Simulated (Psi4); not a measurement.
triplet silylene (H2Si), triplet, at a GFN2-xTB geometry, with bond 3-1 at 2.2 times its length.

Input for Psi4:
```
memory 2 GB

molecule {
0 3
Si   -0.00639139   -0.00195053    0.08523542
H     0.04566728    1.28384221   -0.56751131
H     0.10405651   -2.76203577   -1.47900865
}

set {
  basis 6-311g**
  reference uhf
  stability_analysis follow
  scf_type pk
}

energy('scf')
print_variables()
```

Problem. Give the total energy at the level HF/6-311G** run with Psi4 1.11.

Solution. -289.9290 Eh

Problem. What <S^2> does HF/6-311G** give?

Solution. 2.089

These values belong to the state on which the SCF converged, which isn't shown to be the lowest.
